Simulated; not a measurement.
Two structures of CH₁₀AlO₃Si, doublet, reached by relaxing down either side of one saddle point (PBE0-D4/def2-TZVP). Energies are electronic, without zero-point energy. Computed with an electronic-structure code (basis: def2-TZVPP and def2-QZVPP); correlated methods freeze the cores; orbitals are unrestricted. Extrapolation: Hartree–Fock as exp(−7.88 √X), correlation as X^−2.97. First:

| atom | x (Å) | y (Å) | z (Å) |
| --- | --- | --- | --- |
| Al1 | 0.1100 | 1.2260 | 0.1236 |
| O2 | 0.6109 | -0.3715 | -0.4744 |
| Si3 | 0.4967 | -1.1545 | -1.9045 |
| C4 | -1.7009 | 1.7363 | -0.4526 |
| H5 | 0.4885 | -0.1963 | 2.1442 |
| O6 | -0.0661 | 0.6355 | 1.9846 |
| H7 | 1.1949 | -1.3211 | 0.8669 |
| O8 | 1.2827 | -1.5184 | 1.8298 |
| H9 | -0.8739 | -1.6918 | -2.1241 |
| H10 | 1.4536 | -2.2956 | -1.9037 |
| H11 | 0.8327 | -0.2528 | -3.0409 |
| H12 | -1.7231 | 1.9764 | -1.5201 |
| H13 | -2.0735 | 2.6141 | 0.0828 |
| H14 | -2.4003 | 0.9107 | -0.2793 |
| H15 | 0.1461 | 1.2937 | 2.6526 |
| H16 | 2.2219 | -1.5905 | 2.0150 |

Second:

```tsv
atom	x (Å)	y (Å)	z (Å)
Al1	0.1587	1.3770	0.3149
O2	0.7329	-0.3637	-0.3500
Si3	0.4259	-1.0729	-1.8366
C4	-1.6077	1.5801	-0.5479
H5	0.7393	-0.6959	2.1836
O6	0.1416	0.8134	2.0060
H7	0.9744	-0.9727	0.4457
O8	1.0982	-1.5562	1.8173
H9	-0.9328	-1.6617	-1.8600
H10	1.4431	-2.1307	-2.0459
H11	0.5532	-0.0021	-2.8484
H12	-1.5375	1.6604	-1.6375
H13	-2.1072	2.4883	-0.1972
H14	-2.2588	0.7312	-0.3080
H15	0.1876	1.4657	2.7041
H16	1.9891	-1.6600	2.1597
```

Q: Which bonds change from the first to the second?

A: CH₆AlOSi ([CH3][Al][O][SiH3]) + H₂O + H₂O → CH₄AlO ([CH3][Al][OH]) + SiH₄O ([OH][SiH3]) + H₂O (still joined by a long Al–O bond); bonds formed: O2–H7, H5–O8; dative contacts that become bonds: Al1–O6; bonds broken: H5–O6, H7–O8; bonds weakened to dative contacts: Al1–O2.

Q: Give the saddle point's structure and its height above each. (An estimate is asked for; the value comes from the calculation.)

A: By the calculation: 0.387 eV above the first and 0.204 eV above the second (CCSD(T) at an estimated basis limit (MP2 extrapolated from triple and quadruple zeta, plus CCSD(T) − MP2 in triple zeta)).
Al1  (0.155, 1.278, 0.261)
O2  (0.675, -0.414, -0.352)
Si3  (0.477, -1.110, -1.840)
C4  (-1.634, 1.622, -0.496)
H5  (0.660, -0.482, 2.105)
O6  (0.103, 0.716, 2.008)
H7  (0.958, -1.094, 0.646)
O8  (1.066, -1.453, 1.753)
H9  (-0.879, -1.700, -1.973)
H10  (1.493, -2.184, -1.987)
H11  (0.676, -0.078, -2.887)
H12  (-1.603, 1.726, -1.585)
H13  (-2.068, 2.545, -0.100)
H14  (-2.318, 0.800, -0.253)
H15  (0.245, 1.354, 2.708)
H16  (1.994, -1.526, 1.993)
(Å)

No T1 diagnostic of these runs exceeds 0.013. ⟨S²⟩ of the unrestricted Hartree–Fock references: 0.75 (a pure state has 0.75).

Labels in which every atom is bracketed show which atoms are joined, not bond orders.

For scale, one of the runs: CCSD(T)/def2-TZVPP, 348 basis functions, launched by `dft run in.yaml --threads 4 --pin off --events-out ev --progress --plain --max-ram 66560MiB --backend cuda --devices 0, --max-vram 37GiB`. Time: 30 s of wall clock on 4 CPU threads of an AMD EPYC 7R13 and a share of one NVIDIA H100; the host was shared. Peak host memory: 0.88 GiB.
